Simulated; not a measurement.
Reaction (formal exchange of groups at the Si–C bond): `NCC[SiH2]F` + `NC(O)O` → `NC(O)(O)[SiH2]F` + `CCN`

Program: an electronic-structure code. Geometries: PBE0-D4/def2-TZVP. ΔE: electronic, gas phase. CCSD(T)/CBS is the MP2 limit (def2-TZVPP, def2-QZVPP) plus CCSD(T) − MP2 in def2-TZVPP, frozen cores. DFT in def2-TZVPP. Each species was taken in one conformer, which may not be the lowest.

| level | ΔE (kJ/mol) |
| --- | --- |
| PBE0 | 30.7 |
| SCS-MP2/def2-TZVPP | 32.0 |
| CCSD(T)/def2-TZVPP | 30.6 |
| SCS-MP2/def2-QZVPP | 31.8 |

(1) What does CCSD(T)/CBS give? (Best estimate.)

Largest T1 diagnostic among the species: 0.012.

Results:

(1) Computed: +30.0 kJ/mol. The listed levels differ from it by 0.7, 2.0, 0.6, 1.8 kJ/mol.

From PBE to PBE0 (25 % exact exchange), in def2-TZVPP and without D4, ΔE moves by +6.0 kJ/mol. The D4 term adds −3.3 kJ/mol with B3LYP and −1.6 kJ/mol with PBE0; it sums over pairs of atoms, weighted by their polarisabilities, and B3LYP, whose exchange is more repulsive, gets the larger term. In def2-TZVPP, CCSD(T) changes the Hartree–Fock value by −8.4 kJ/mol (the triples alone add −2.0 kJ/mol) and MP2 changes it by −7.1 kJ/mol.

B3LYP here is the variant with VWN-RPA as its local correlation; programs differ in this.

CCSD(T)/CBS has its own doubt, a few kJ/mol and more with outer-core shells, so smaller differences from it don't rank the levels.

Wall-clock times of runs on species here (9 to 13 atoms): PBE0-D4/def2-TZVPP single point (4 runs), 1.2 to 8.5 s each; CCSD(T)/def2-TZVPP single point (4 runs), 19 s to 7.5 min each. They ran on 2 to 4 threads of Arm Neoverse V2 or Intel Xeon at 2.5 GHz (where recorded). Some hosts were shared with other jobs. The program was a development build.
